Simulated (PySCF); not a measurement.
A side-by-side comparison of computed properties.

First species: C₆H₁₂OSi.
Geometry (GFN2-xTB, Å), atoms numbered from 1 in this order:
```xyz
20
C6H12OSi angstrom
C      3.264    0.627    0.531
C      2.253   -0.333   -0.076
O      0.988   -0.093    0.480
Si    -0.426   -0.792    0.101
C     -1.749   -0.011    1.211
C     -2.776    0.490    0.243
C     -2.550    0.384   -1.055
C     -1.266   -0.238   -1.522
H      2.953    1.652    0.349
H      3.327    0.471    1.604
H      4.243    0.466    0.088
H      2.208   -0.201   -1.163
H      2.541   -1.372    0.125
H     -0.332   -2.257    0.174
H     -2.206   -0.724    1.897
H     -1.377    0.813    1.820
H     -3.678    0.937    0.637
H     -3.253    0.735   -1.797
H     -0.688    0.503   -2.081
H     -1.483   -1.047   -2.221
```

Second species: C₇H₅OPS.
Atom-mapped SMILES: `[CH:1]#[C:2][c:3]1[p:4][cH:5][s:6][c:7]1[C:8]([CH3:9])=[O:10]` (hydrogens: H11 on C1; H12 on C5; H13, H14, H15 on C9)

Levels: PBE0/pcSseg-1 for HOMO energy, LUMO energy and HOMO–LUMO gap. Geometries: GFN2-xTB. Each structure is a single optimised conformer of the isolated species, non-relativistic unless stated. Electronic properties by PySCF.

Dipoles, sizes and rotational constants follow the conformer. The torsions of the flexible species, by atom-mapped SMILES:
- `[CH:1]#[C:2][c:3]1[p:4][cH:5][s:6][c:7]1[C:8]([CH3:9])=[O:10]`: S6–C7–C8–C9 0°

The conformers of `CCO[SiH]1CC=CC1` aren't listed.

Values for the first species:

| Quantity | Value |
| --- | --- |
| HOMO energy | -6.94 eV |
| LUMO energy | 0.84 eV |
| HOMO–LUMO gap | 7.78 eV |

Q: Estimate the same properties for the second species, and the change in each.

A: 
```tsv
property	first	second	second less first
HOMO energy	-6.94 eV	-7.15 eV	-0.21 eV
LUMO energy	0.84 eV	-2.44 eV	-3.28 eV
HOMO–LUMO gap	7.78 eV	4.71 eV	-3.07 eV
```

Timing: two timed runs behind this (PBE0/pcSseg-1 NMR shielding; inputs of 15 to 20 atoms) needed 1.9 min of wall time each, on one thread of Intel Xeon at 2.5 GHz (where recorded). Some hosts were shared, so the times are rough.
